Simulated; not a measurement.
Consider the ligand exchange at a B–C bond: `BCCBC` + `C=CS` → `BSC=C` + `CBCC`.

Isolated molecules relaxed with PBE0-D4/def2-TZVP; ΔE leaves out vibrations. CCSD(T)/CBS is the MP2 limit (def2-TZVPP, def2-QZVPP) plus CCSD(T) − MP2 in def2-TZVPP, frozen cores. This one scheme is used for every species. DFT in def2-TZVPP. One conformer a species, not always the lowest.

| level | ΔE (kcal/mol) |
| --- | --- |
| B2PLYP | -27.5 |
| PBE-QIDH | -27.4 |

Question: What does CCSD(T)/CBS give? (An estimate is asked.)

Answer: The calculation gave: -26.7 kcal/mol. The listed levels differ from it by -0.8, -0.7 kcal/mol.

Largest T1 diagnostic among the species: 0.014.

Leaving LDA and LC-ωPBE aside and taking each functional with its dispersion term where it has one, the values, not all of them listed here, spread over 1.5 kcal/mol, from PBE-D4 to ωB97X-V. At CCSD(T), def2-SVP lies −1.9 kcal/mol from the extrapolated value and def2-TZVPP −0.2 kcal/mol.

CCSD(T)/CBS has its own doubt, a few kJ/mol and more with outer-core shells, so smaller differences from it don't rank the levels.

Wall-clock times of runs on species here (7 to 15 atoms): LC-wPBE/def2-TZVPP single point (3 runs), 0.7 to 3.1 s each on 2 to 4 threads; CCSD(T)/def2-QZVPP single point, 5.6 min on 4 threads. They ran on various AMD EPYC, Arm Neoverse and Intel Xeon processors. The hosts were shared, so the times are rough. The program was a development build.
